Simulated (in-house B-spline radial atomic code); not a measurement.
A calculation on No VI (No5+): its settings, and results tabulated from the run. Computed with a radial B-spline atomic code at the basis-set limit: scalar-relativistic (X2C) LC-wPBE, spin-polarised, spherical fractional occupations, Fermi nucleus of rms radius 5.89892 fm.

Command:
```bash
python run_scf.py task.json out
```
Settings (nuclear radius in fm, mass in u):
```
Z                102
configuration    [Rn] 5f11
hamiltonian      x2c
method           lc_wpbe
spin_polarised   True
nucleus          fermi
rms_radius       5.89892
atomic_mass      259.101
speed_of_light   137.035999084
```

Output (hartree, bohr):
```
 radial grid: 70 intervals, B-splines of order 8, outer radius 33.6842 bohr

 iter        energy (Eh)    residual
    1      -36564.070183    2.22e+00
    2      -36581.246233    7.88e-01
    3      -36594.055909    2.00e-01
    4      -36594.635921    6.75e-02
    5      -36594.699290    2.70e-02
    6      -36594.706632    2.96e-03
    7      -36594.706679    1.45e-03
    8      -36594.706739    2.59e-04
    9      -36594.706741    1.27e-05
   10      -36594.706741    1.66e-06
   11      -36594.706741    1.72e-07

 total energy                    -36594.70674
 kinetic                           47879.5703
 electron-nucleus                 -97149.0847
 Hartree                           13266.1980
 exact exchange                      -21.1234
 exchange-correlation               -570.2670

 orbital      occ     eigenvalue          <r>       <r^2>       <1/r>       r_max
 1s up      1.000     -5484.1495    0.0106071 0.000166575      179.67    0.005501
 1s down    1.000     -5484.1495    0.0106071 0.000166575      179.67    0.005501
 2s up      1.000     -1069.9457    0.0475421   0.0027579     43.8368     0.04058
 2s down    1.000     -1069.9451     0.047542  0.00275789     43.8368     0.04058
 2p up      3.000      -862.5124    0.0458798  0.00260509     28.6127     0.03506
 2p down    3.000      -862.5118    0.0458797  0.00260507     28.6127     0.03506
 3s up      1.000      -280.8045     0.125269   0.0181413     15.1063      0.1168
 3s down    1.000      -280.7848     0.125265   0.0181402     15.1071      0.1167
 3p up      3.000      -224.3023     0.131309   0.0201456     11.1562      0.1213
 3p down    3.000      -224.2812     0.131305   0.0201444     11.1567      0.1213
 3d up      5.000      -178.6965     0.121499    0.017253     9.85691      0.1002
 3d down    5.000      -178.6797     0.121493   0.0172513     9.85739      0.1002
 4s up      1.000       -77.6250     0.270023   0.0825107     6.30139      0.2591
 4s down    1.000       -77.6133     0.270039    0.082518     6.30041      0.2591
 4p up      3.000       -59.1260     0.293896   0.0982661     4.95569      0.2803
 4p down    3.000       -59.1166     0.293896   0.0982608     4.95531      0.2804
 4d up      5.000       -41.9747     0.305651    0.107471     4.35736      0.2844
 4d down    5.000       -41.9640     0.305625    0.107443     4.35729      0.2845
 5s up      1.000       -20.0901      0.54637    0.333952     2.80957      0.5252
 5s down    1.000       -20.0344     0.545826     0.33331      2.8139      0.5249
 5p up      3.000       -14.0804     0.617168    0.427646     2.26417      0.5862
 5p down    3.000       -14.0108      0.61651    0.426798     2.26766      0.5857
 4f up      7.000       -25.5112     0.294777    0.100746     3.99404      0.2423
 4f down    7.000       -25.4929      0.29475    0.100712     3.99396      0.2424
 5d up      5.000        -8.1838      0.71267    0.576301     1.87914      0.6548
 5d down    5.000        -8.0993      0.71194    0.575299     1.88207      0.6539
 6s up      1.000        -4.9216       1.1684     1.52144     1.18439       1.083
 6s down    1.000        -4.8601      1.17357     1.53516     1.17739       1.085
 6p up      3.000        -3.3558      1.41045     2.22097    0.926858       1.286
 6p down    3.000        -3.3131      1.41947     2.24941     0.91918       1.291
 5f up      7.000        -2.8857       0.9428     1.04827     1.38542      0.7704
 5f down    4.000        -2.6348     0.951101     1.07056     1.37708      0.7704
```


Caution: exact exchange at fractional occupations of open shells leaves self-interaction of up to several eV.

One-electron X2C: radii and densities carry no picture-change correction, so inner-shell <1/r> comes out high (for 1s by about 2 % at Z = 33, 5 % at 54, 10 % at 75, 30 % at 118) and <r> low.

Cost: the run behind this took 1.8 s of wall time on one thread (processor not recorded).
